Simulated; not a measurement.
Reactions of CH₃BrF₂OZr, SMILES `C[O][Zr]([F])([F])[Br]`.

Gas-phase electronic energies from the program, PBE0-D4/def2-TZVP geometries. CCSD(T)/CBS adds triple-zeta CCSD(T) − MP2 to the extrapolated MP2 energy (def2 sets, frozen cores). This one scheme is used for every species. Functionals use def2-TZVPP. Triplets are unrestricted, without spin–orbit coupling. def2 core potentials past Kr. For Br, Ge, In, Sn, Zr outer-core shells are correlated without core-valence functions, which leaves a few kJ/mol of doubt a bond. Scalar relativity is left out up to krypton. One conformer a species, not always the lowest.

```csv
reaction,MP2/CBS(def2) (kJ/mol),PBE-D4 (kJ/mol),HF/CBS(def2) (kJ/mol),B2PLYP (kJ/mol),CCSD(T)/CBS(def2) (kJ/mol)
`C[O][Zr]([F])([F])[Br]` + HBr → `[F][Zr]([F])([Br])[Br]` + CH₃OH,-9,-6,-9,-3,-7
`C[O][Zr]([F])([F])[Br]` + `CC(=N)F` → `[F][Zr]([F])([F])[Br]` + `COC(C)=N`,-64,-65,-57,-60,-62
`C[O][Zr]([F])([F])[Br]` + `C[O][Sn][OH]` → `[OH][Zr]([F])([F])[Br]` + `C[O][Sn][O]C`,23,22,21,25,22
`C[O][Zr]([F])([F])[Br]` + H–F → `[F][Zr]([F])([F])[Br]` + CH₃OH,-12,-29,-31,-24,-18
`C[O][Zr]([F])([F])[Br]` → `[CH2]` (triplet) + `[OH][Zr]([F])([F])[Br]`,402,404,257,391,393
`C[O][Zr]([F])([F])[Br]` + `C[O][GeH]([OH])[F]` → `C[O][GeH]([F])[O]C` + `[OH][Zr]([F])([F])[Br]`,18,19,16,20,16
`C[O][Zr]([F])([F])[Br]` + H₂O → `[OH][Zr]([F])([F])[Br]` + CH₃OH,21,16,11,17,18
`C[O][Zr]([F])([F])[Br]` + `O[SiH2][SiH](O)F` → `CO[SiH2][SiH](O)F` + `[OH][Zr]([F])([F])[Br]`,16,18,8,16,15
`C[O][Zr]([F])([F])[Br]` + `[NH2][In]([SH])[Br]` → `[F][Zr]([F])([Br])[Br]` + `C[O][In]([NH2])[SH]`,109,106,130,114,108
```

Largest T1 diagnostic: 0.017, for `C[O][Sn][OH]`.

Wall times of runs on species here (2 to 13 atoms): PBE-D4/def2-TZVPP single point (19 runs), 0.2 to 12 s each on 2 to 4 threads, plus one NVIDIA H100 GPU for 2 of the runs; PBE0-D4/def2-TZVP vibrational analysis (15 runs), 0.8 s to 6.7 min each on 2 to 4 threads, plus one NVIDIA H100 GPU for one of the runs. They ran on various AMD EPYC, Arm Neoverse and Intel Xeon processors (where recorded). Some hosts and some GPUs were shared, so the times are rough. The program was a development build.
